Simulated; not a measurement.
Polarisabilities and homonuclear dispersion coefficients (atomic units). Method: non-relativistic Kohn-Sham, PBE, spin-polarised, spherical densities, point nucleus; open shells are filled with parallel spins first (spin-orbit coupling, left out, can overturn this in heavy ions); computed with a radial shooting solver on a logarithmic mesh with Libxc functionals. Response by self-consistent Sternheimer equations with the Hartree and adiabatic LDA kernel. For heavy and open-shell atoms this level of theory can miss by tens of per cent. "Uncoupled" leaves out the induced potential. Quadrupole and octupole values are given only where no p, d or f shell is open. The Sternheimer factor gamma scales a distant field gradient at the nucleus by 1 - gamma.

| species | configuration | alpha1 (bohr^3) | alpha1, uncoupled | alpha2 (bohr^5) | alpha3 (bohr^7) | C6 | C8 | Sternheimer gamma | recommended alpha1 |
|---|---|---|---|---|---|---|---|---|---|
| Cu+ | [Ar] 3d10 | 8.193 | 11.03 | 68.48 | 334.9 | 27.69 | 610.2 | -7.67 | - |
| Cu | [Ar] 3d10 4s1 | 44.31 | 65.44 | 431.9 | 7764 | 289.3 | 14490 | -10.6 | 46.5 +/- 0.5 |
| Sn | [Kr] 4d10 5s2 5p2 | 61.76 | 94.23 | - | - | 683.0 | - | - | 53 +/- 6 |
| Co | [Ar] 3d7 4s2 | 53.95 | 97.80 | - | - | 456.9 | - | - | 55 +/- 4 |
| He | [He] | 1.593 | 1.732 | 3.417 | 17.69 | 1.744 | 19.88 | 0.429 | 1.38375 +/- 2e-05 |
| O | [He] 2s2 2p4 | 6.097 | 7.234 | - | - | 18.34 | - | - | 5.3 +/- 0.2 |
| F+ | [He] 2s2 2p4 | 1.890 | 2.324 | - | - | 3.532 | - | - | - |
| Ag3+ | [Kr] 4d8 | 3.963 | 5.845 | - | - | 17.75 | - | - | - |

Recommended values: Schwerdtfeger and Nagle, table of static dipole polarisabilities (2023 update), measured or computed.

Beside tabulated values, note that relativity, absent from the non-relativistic runs, is large for the heavy elements.

Cost: 8 timed runs behind this took 0.15 to 1.5 s of wall time each (median 0.79 s), on one thread (processor not recorded).
